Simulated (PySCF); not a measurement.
The aim was a calculation of C3H7Te, charge +1, singlet, at a GFN2-xTB geometry (a state made from the parent by changing its charge) (all electrons, no relativity) with HF/3-21G run with PySCF.

The PySCF input:
```python
from pyscf import gto, scf

mol = gto.M(
    atom='''
C    -0.48665333   -2.33017814    0.02235712
C     0.41657214   -1.17735179   -0.23540291
C     1.88001947   -1.44114463   -0.23598818
Te   -0.30076260    0.82466334    0.08262850
H    -0.29627009   -2.73208744    1.02075831
H    -1.54200690   -2.06824028   -0.04607533
H     0.10517634   -0.63956608   -1.23740475
H     2.19109023   -1.79771803    0.74923880
H     2.12628261   -2.24497043   -0.93350581
H     2.47161389   -0.56053572   -0.48420097
''',
    basis='3-21g',
    charge=1,
    verbose=4,
)

mf = scf.RHF(mol)
mf.kernel()
mf.analyze()
```

The log (banner, timings and long lists left out):

```
Traceback (most recent call last):
  File "input.py", line 3, in <module>
  File "site-packages/pyscf/gto/mole.py", line 119, in M
  File "site-packages/pyscf/gto/mole.py", line 2604, in build
  File "site-packages/pyscf/gto/mole.py", line 2392, in nelec
RuntimeError: Electron number 75 and spin 0 are not consistent
Note mol.spin = 2S = Nalpha - Nbeta, not 2S+1
```

Question: What went wrong, and how is it mended?

Answer: The line of atom 6 (H) was lost. The program stops before any SCF cycle: `RuntimeError: Electron number 75 and spin 0 are not consistent`. Mend: put the missing hydrogen line back.
```diff
+H    -0.27586069   -3.14732833   -0.67128856
```
The mended run converges to -6699.39177 Eh.
